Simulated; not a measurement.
# One step, several reactants

Four-centre ligand exchange: in every member these bonds form or tighten: As–Si, H–O; these break or loosen: As–H, O–Si. Only the spectator groups change.

Gas-phase electronic energies, without zero-point energy, by CCSD(T) at an estimated basis limit (MP2 extrapolated from triple and quadruple zeta, plus CCSD(T) − MP2 in triple zeta); the program, def2-TZVPP and QZVPP, frozen cores, on PBE0-D4/def2-TZVP structures. Extrapolation: Hartree–Fock as exp(−7.88 √X), correlation as X^−2.97. All energies, in kcal/mol, count from the separated reactants, without counterpoise correction; the start and end structures are the complexes reached by relaxing down from the saddle, and deeper ones may exist. Brackets give SMILES, or, where every atom is bracketed, only which atoms are joined. Steps whose reference was doubtful or whose search ended elsewhere are left out.

| reactants | products | start structure | saddle | end structure | saddle by PBE-D4/TZ |
| --- | --- | --- | --- | --- | --- |
| SiH₄O ([OH][SiH3]) + AsH₃ | SiAsH₅ ([SiH3][AsH2]) + H₂O | -1.31 | ? | 10.34 | 35.66 |
| SiH₄O₂ ([OH][SiH2][OH]) + AsH₃ | SiAsH₅O ([OH][SiH2][AsH2]) + H₂O | -3.50 | 46.51 | 17.15 | 37.19 |
| SiNH₅O ([NH2][SiH2][OH]) + AsH₃ | SiAsNH₆ ([NH2][SiH2][AsH2]) + H₂O | -2.93 | 43.40 | 16.49 | 34.59 |
| CH₆OSi ([CH3][O][SiH3]) + AsH₃ | SiAsH₅ ([SiH3][AsH2]) + CH₄O ([CH3][OH]) | -1.76 | 41.00 | 11.34 | 32.41 |
| CH₆OSi ([CH3][SiH2][OH]) + AsH₃ | CH₇AsSi ([CH3][SiH2][AsH2]) + H₂O | -2.37 | 45.83 | 11.22 | 36.78 |

Task: Fit a straight line of the saddle against the PBE-D4 saddle to the 4 complete rows, and use it to predict the missing value.

Result: Means: x̄ = 35.24, ȳ = 44.19. Σ(x − x̄)(y − ȳ) = 16.59 and Σ(x − x̄)² = 14.61, so the slope is 1.136 (correlation 1.00). For x = 35.66: y = 44.19 + 1.136 × (35.66 − (35.24)) = 44.67 kcal/mol. The calculation gives 45.56 kcal/mol, so the line misses by 0.89 kcal/mol.

Above its own start structure that saddle lies 46.87 kcal/mol.

Task: With the table complete, does the saddle's height follow the energy of the end structure?

Result: Hardly: the correlation over these 5 members is only 0.18.

Task: How do the PBE-D4 saddles lie against the coupled-cluster estimate?

Result: All lower, by 8.59 to 9.90 kcal/mol.

No T1 diagnostic of these runs exceeds 0.013. The filled d shells of As are correlated in sets not built for that, so values that involve them are less sure.

For scale, one of the runs: CCSD(T)/def2-TZVPP, 278 basis functions, launched by `dft run in.yaml --threads 8 --pin off --events-out ev --progress --plain --max-ram 19148MiB`. Hardware: 8 CPU threads of an Arm Neoverse V2, shared host. Wall time 3.2 min; peak host memory 7.8 GiB.
